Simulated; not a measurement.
Values are calculated unless marked as measured or tabulated.
All-electron atom: the tungsten ion W4+ in [Xe] 4f14 5d1.5 6p0.5 (fractional occupations, a model configuration).

Code: a radial shooting solver on a logarithmic mesh with Libxc functionals. Model: Dirac Kohn-Sham, BP86, spin-unpolarised, spherical densities, point nucleus; open shells fill j = l - 1/2 first.

Energy parts (eV):
total: -439857.19
kinetic: 495714.37
electron-nucleus: -1095604.04
Hartree: 168895.14
exchange-correlation: -8862.67

Orbitals (lengths in bohr, moments of r in powers of bohr):
orbital,occ.,eigenvalue (eV),<r^2>,small-component weight
1s1/2,2,-69454.88,0.0004628,7.79e-02
2s1/2,2,-12017.33,0.007059,1.77e-02
2p1/2,2,-11493.16,0.005041,1.77e-02
2p3/2,4,-10139.77,0.006242,1.60e-02
3s1/2,2,-2802.884,0.04611,5.81e-03
3p1/2,2,-2569.595,0.04232,5.75e-03
3p3/2,4,-2276.947,0.04890,5.26e-03
3d3/2,4,-1884.471,0.03792,5.14e-03
3d5/2,6,-1820.845,0.03972,5.01e-03
4s1/2,2,-614.6153,0.2282,1.91e-03
4p1/2,2,-517.8926,0.2354,1.82e-03
4p3/2,4,-450.0747,0.2709,1.63e-03
4d3/2,4,-291.3246,0.2955,1.44e-03
4d5/2,6,-278.8329,0.3088,1.39e-03
4f5/2,6,-80.2346,0.4486,9.85e-04
4f7/2,8,-77.9870,0.4630,9.64e-04
5s1/2,2,-124.2316,1.254,4.35e-04
5p1/2,2,-95.1545,1.503,3.64e-04
5p3/2,4,-84.8424,1.749,3.16e-04
5d3/2,1.5,-45.9076,3.016,1.84e-04
5d5/2,0,-44.7883,3.153,1.77e-04
6p1/2,0.5,-31.8443,8.418,8.03e-05
6p3/2,0,-29.9253,9.417,7.38e-05

The highest occupied level is 6p1/2 at -31.844 eV. The configuration is held as typed, so some empty levels lie below it. Summed over all electrons, <r^2> = 33.50 bohr^2, which gives a Langevin (diamagnetic) susceptibility term of -26.5 x 10^-6 cm^3/mol. The density falls to 0.001 e/bohr^3 at r = 3.55 bohr.

The run behind this needed 0.26 s (wall time) on one thread (processor not recorded).
